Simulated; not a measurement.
Reactions of CH₄F₂Si (`FC[SiH2]F`).

Program: an electronic-structure code. Geometries: PBE0-D4/def2-TZVP. ΔE: electronic, gas phase. CBS: MP2 limit from def2 TZ/QZ plus the TZ coupled-cluster correction, frozen cores. This one scheme is used for every species, atoms too. Functionals use def2-TZVPP. No spin–orbit coupling; open shells (•) take unrestricted orbitals. Spin–orbit coupling would lower the free atoms: a little for C, F, Si. Bonds to Br, Zn are less sure, by a few kJ/mol each and by 10 to 20 or more in all where they break to atoms, as the def2 sets lack core-valence functions. Scalar relativity is left out up to krypton. One conformer a species, not always the lowest.

```json
{"reaction": "`FC[SiH2]F` → C• + 2 F• + 4 H• + Si•", "CCSD(T)/CBS(def2) (kcal/mol)": "?"}
{"reaction": "`FC[SiH2]F` → `[CH2]F`• + `F[SiH2]`•", "CCSD(T)/CBS(def2) (kcal/mol)": "90.0"}
{"reaction": "`FC[SiH2]F` + `N[SiH2][SiH3]` → `F[SiH2]N[SiH2][SiH3]` + fluoromethane", "CCSD(T)/CBS(def2) (kcal/mol)": "-24.8"}
{"reaction": "`FC[SiH2]F` + `[ZnH2]` → `FC[SiH2][ZnH]` + H–F", "CCSD(T)/CBS(def2) (kcal/mol)": "24.7"}
{"reaction": "`FC[SiH2]F` + `C#CO` → `C#CO[SiH2]F` + fluoromethane", "CCSD(T)/CBS(def2) (kcal/mol)": "?"}
{"reaction": "`FC[SiH2]F` → difluoromethane + `[SiH2]`", "CCSD(T)/CBS(def2) (kcal/mol)": "94.9"}
{"reaction": "`FC[SiH2]F` + H₂ → `FC[SiH3]` + H–F", "CCSD(T)/CBS(def2) (kcal/mol)": "26.3"}
{"reaction": "`FC[SiH2]F` + `N[SiH](N)F` → `N[Si](N)(F)CF` + `F[SiH3]`", "CCSD(T)/CBS(def2) (kcal/mol)": "-1.4"}
{"reaction": "`FC[SiH2]F` + NH₃ → `N[SiH2]CF` + H–F", "CCSD(T)/CBS(def2) (kcal/mol)": "?"}
{"reaction": "`FC[SiH2]F` + HBr → `FC[SiH2]Br` + H–F", "CCSD(T)/CBS(def2) (kcal/mol)": "7.4"}
```

Question: Fill in the missing values. (Best estimate.)

Answer: The calculation gave: `FC[SiH2]F` → C• + 2 F• + 4 H• + Si•: +686.8 kcal/mol; `FC[SiH2]F` + `C#CO` → `C#CO[SiH2]F` + fluoromethane: -30.4 kcal/mol; `FC[SiH2]F` + NH₃ → `N[SiH2]CF` + H–F: +19.4 kcal/mol.

Largest T1 diagnostic: 0.016, for `[ZnH2]`.

Wall-clock times of runs on species here (2 to 13 atoms): PBE0-D4/def2-TZVPP single point (22 runs), 0.05 to 14 s each on 2 to 4 threads; CCSD(T)/def2-TZVPP single point (20 runs), 0.1 s to 8.4 min each on 2 to 4 threads, plus one NVIDIA H100 GPU for one of the runs; PBE0-D4/def2-TZVP relaxation (22 runs), 0.15 s to 2.9 min each on 2 to 4 threads; PBE0-D4/def2-TZVP vibrational analysis (20 runs), 0.15 s to 5.9 min each on 2 to 4 threads. They ran on various AMD EPYC, Arm Neoverse and Intel Xeon processors (where recorded). Some hosts and some GPUs were shared, and the program was a development build.
